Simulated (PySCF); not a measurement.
Lowest singlet excitation (eV) of eight silicon and germanium compounds: TDA-PBE beside TDA-B3LYP, computed with PySCF for isolated molecules in the bases named; differences from unrounded values. The eight are the first of their class met in an unordered collection, after screening for sound electronic states; none was chosen by its value. Each molecule has one DFT geometry for both levels.

```csv
molecule,basis,TDA-B3LYP
"C2H10O2Si2, SMILES O[SiH2][C@@H](C)O[SiH3]",def2-SVPD,6.20
"C2H5ClFNSi, SMILES C/N=C/[Si@H](F)Cl",def2-SVPD,4.34
"C4H10OSi, SMILES OC[C@H]1CC[SiH2]1",def2-SVPD,6.51
"C2H8FNSi, SMILES N[C@H](C)[SiH2]F",def2-SVPD,5.90
"H5O3PSi, SMILES O[Si](O)(O)P",def2-SVPD,6.08
"C₃H₉FSi₂, SMILES F[C@]1([SiH3])C[C@H]1[SiH3]",def2-SVPD,7.19
"fluoro(silylmethyl)silane (CH7FSi2), SMILES F[SiH2]C[SiH3]",def2-SVPD,7.50
"CH5BrFNSi, SMILES C[Si](N)(Br)F",def2-SVPD,6.66
```

Q: Estimate the TDA-PBE values and say how TDA-PBE differs from TDA-B3LYP over the set. (An estimate is asked for; the answer gives what the named calculation found.)

A: 
```json
[
 {"molecule": "C2H10O2Si2, SMILES O[SiH2][C@@H](C)O[SiH3]", "TDA-PBE": "5.46", "difference": "-0.74"},
 {"molecule": "C2H5ClFNSi, SMILES C/N=C/[Si@H](F)Cl", "TDA-PBE": "4.13", "difference": "-0.21"},
 {"molecule": "C4H10OSi, SMILES OC[C@H]1CC[SiH2]1", "TDA-PBE": "5.62", "difference": "-0.89"},
 {"molecule": "C2H8FNSi, SMILES N[C@H](C)[SiH2]F", "TDA-PBE": "5.05", "difference": "-0.85"},
 {"molecule": "H5O3PSi, SMILES O[Si](O)(O)P", "TDA-PBE": "5.59", "difference": "-0.49"},
 {"molecule": "C₃H₉FSi₂, SMILES F[C@]1([SiH3])C[C@H]1[SiH3]", "TDA-PBE": "6.45", "difference": "-0.74"},
 {"molecule": "fluoro(silylmethyl)silane (CH7FSi2), SMILES F[SiH2]C[SiH3]", "TDA-PBE": "6.96", "difference": "-0.55"},
 {"molecule": "CH5BrFNSi, SMILES C[Si](N)(Br)F", "TDA-PBE": "6.08", "difference": "-0.57"}
]
```
TDA-PBE lies below TDA-B3LYP in 8 and above it in 0 of the eight; the mean signed difference is -0.63 and the largest -0.89 eV.
